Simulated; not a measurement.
A made-up structure of CH4B2Si, closed shell:

B1  (0.235, -0.560, 0.076)
B2  (-0.284, 0.691, -0.092)
C3  (-0.902, 2.181, -0.292)
Si4  (0.869, -2.101, 0.282)
H5  (-0.852, 2.677, -1.228)
H6  (-1.372, 2.695, 0.507)
H7  (2.263, -2.369, 0.702)
H8  (0.097, -3.345, 0.064)
(Å)

It is relaxed with PBE-D4/def2-SVP and then PBE0-D4/def2-TZVP. Atoms count as bonded within 1.22 times the sum of their covalent radii (H–H: 0.88 Å). The end point is not checked to be a true minimum.

Does its bonding change? (Judge from chemistry; the calculation decides.)

By the calculation: No: no bond forms or breaks.

Where it ends: The first stage lowers the energy by 1.81 eV in 5 steps. It ends as CH₄B₂Si ([CH2][B][B][SiH2]):
```
atom    x (Å)    y (Å)    z (Å)
  B1   0.2204  -0.5306   0.0684
  B2  -0.3677   0.8913  -0.1215
  C3  -0.8998   2.1764  -0.2918
 Si4   0.9141  -2.2108   0.2965
  H5  -0.8611   2.7076  -1.2390
  H6  -1.3845   2.7219   0.5134
  H7   2.3117  -2.4469   0.7188
  H8   0.1210  -3.4390   0.0729
```

Labels in which every atom is bracketed show which atoms are joined, not bond orders.

For scale, one of the runs: PBE0-D4/def2-TZVP relaxation, 154 basis functions, launched by `dft run in.yaml --threads 2 --pin off --events-out ev --progress --plain --max-ram 4352MiB`. Hardware: 2 CPU threads of an Arm Neoverse V2, shared host. Wall time about 26 s.
